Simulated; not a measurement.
Results of a calculation; reference values are marked as such.
Cf LXXXVII, 12 electrons, occupied as [Ne] 3s2 (the NIST ground configuration).

Level of theory: Dirac Kohn-Sham, PBE, spin-unpolarised, spherical densities, point nucleus (a radial shooting solver on a logarithmic mesh with Libxc functionals).

Energy parts (Ry):
part                        energy
total                  -44385.6995
kinetic                 61010.4245
electron-nucleus      -107763.2419
Hartree                  2808.9740
exchange-correlation     -441.8561

Orbitals (lengths in bohr, moments of r in powers of bohr):
| orbital | occ. | eigenvalue (Ry) | <1/r> | <r> |
|---|---|---|---|---|
| 1s1/2 | 2 | -10625.38 | 139.1 | 0.01236 |
| 2s1/2 | 2 | -2539.080 | 36.10 | 0.05046 |
| 2p1/2 | 2 | -2483.563 | 35.85 | 0.04045 |
| 2p3/2 | 4 | -2085.049 | 24.88 | 0.05117 |
| 3s1/2 | 2 | -1033.989 | 14.10 | 0.1242 |

The highest occupied level is 3s1/2 at -14068.1 eV. The density falls to 0.001 e/bohr^3 at r = 0.38 bohr. Summed over all electrons, <r^2> = 0.05906 bohr^2, which gives a Langevin (diamagnetic) susceptibility term of -0.0468 x 10^-6 cm^3/mol.

The run behind this needed 0.04 s of wall time on one thread (processor not recorded).
